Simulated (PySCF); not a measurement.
# Finite-field polarisability of Mg⁺ (magnesium, charge +1)

[Ne] 3s1, 2S determinant. All numbers are calculated (PySCF 2.14, no relativity, point nucleus, in def2-TZVPPD (5s5p3d, 35 functions)). Frozen: 1s2. Energy changes in a uniform field (μhartree):

```json
{"axis": "x", "F (au)": "0.0023", "HF": "-101.730", "MP2": "-95.830", "CCSD": "-96.052", "CCSD(T)": "-95.936"}
{"axis": "x", "F (au)": "0.0046", "HF": "-406.846", "MP2": "-383.295", "CCSD": "-384.175", "CCSD(T)": "-383.712"}
```

Q: Derive α along x at CCSD(T) from the two fields.

A: With ΔE = −αF²/2 − γF⁴/24, α = −(16 ΔE(F) − ΔE(2F))/(6F²) = 36.27 bohr³.

Q: And the mean polarisability at each level?

A: HF 38.46, MP2 36.23, CCSD 36.32, CCSD(T) 36.27 bohr³.
